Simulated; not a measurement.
The nuclear charge of neutral bohrium is varied continuously with 107 electrons held in [Rn] 5f14 6d5 7s2. Calculated with a radial shooting solver on a logarithmic mesh with Libxc functionals: scalar-relativistic Kohn-Sham, r2SCAN, spin-polarised, spherical densities, finite nucleus; open shells are filled with parallel spins first (spin-orbit coupling, left out, can overturn this in heavy ions); meta-GGA in the generalised Kohn-Sham scheme; Fermi nuclear charge, rms radius 5.97 fm (estimated from 0.836 A^(1/3) + 0.57 fm). By the Hellmann-Feynman theorem dE/dZ = E(electron-nucleus)/Z, the electronic potential at the nucleus (averaged over a nucleus of fixed radius). The scalar-relativistic energy here is not variational (the density holds large components alone), so the two differ by a part that grows with Z.

\begin{tabular}{lrrrrr}
Z & E (hartree) & E(electron-nucleus)/Z (hartree) & HOMO & e(HOMO) (eV) & <r> HOMO (bohr) \\ \hline
106.75 & -41226.9460 & -1012.03 & 6d & -3.548 & 2.222 \\
107 & -41485.1709 & -1016.66 & 6d & -5.704 & 2.146 \\
107.25 & -41744.6043 & -1021.31 & 7s & -7.747 & 2.997 \\
107.5 & -42005.2515 & -1025.98 & 7s & -9.794 & 2.897 \\
107.75 & -42267.1179 & -1030.67 & 7s & -11.947 & 2.809 \\
108 & -42530.2093 & -1035.38 & 7s & -14.200 & 2.729 \\
\end{tabular}

The central difference of E at Z = 107 is -1035.317 hartree, to compare with the third column; the second derivative is -19.3 hartree.

Timing: 6 timed runs behind this took 0.43 to 0.46 s of wall time each (median 0.45 s), on one thread (processor not recorded).
